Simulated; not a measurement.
Values are calculated unless marked as measured or tabulated.
Species: Fl0.1+. Configuration: [Rn] 5f14 6d10 7s2 7p1.9 (fractional occupations, a model configuration). Level of theory: scalar-relativistic Kohn-Sham, LDA (Slater exchange, Perdew-Wang correlation), spin-unpolarised, spherical densities, point nucleus (a radial shooting solver on a logarithmic mesh with Libxc functionals). Some entries of the table are withheld. Estimate them.

orbital,occ.,eigenvalue (eV),r(max) (bohr),<1/r> (bohr^-1)
1s,2,-203761.0,0.004916,203.3
2s,2,-41894.74,0.03275,47.69
2p,6,-30716.40,0.03109,32.15
3s,2,-11269.62,0.09551,16.75
3p,6,-8304.111,0.1055,12.59
3d,10,-6638.201,0.08759,(1)
4s,2,-3249.654,0.2122,7.268
4p,6,(2),0.2408,5.736
4d,10,-1661.577,0.2438,5.119
4f,14,-1082.543,0.2048,(3)
5s,2,-861.7694,0.4218,3.443
5p,6,-542.3888,0.4889,2.752
5d,10,-310.1663,0.5372,2.352
6s,2,-166.0243,0.8294,1.578
5f,14,-98.9845,0.5887,1.925
6p,6,-78.3274,1.015,1.197
6d,10,-17.9067,1.295,0.8386
7s,2,-16.6858,1.869,0.5978
7p,1.9,(4),2.821,0.3559

Answer. 
(1) 3d <1/r> (bohr^-1): 11.29
(2) 4p eigenvalue (eV): -2294.391
(3) 4f <1/r> (bohr^-1): 4.753
(4) 7p eigenvalue (eV): -3.9883

The calculation behind this took 0.22 s (wall time) on one thread (processor not recorded).
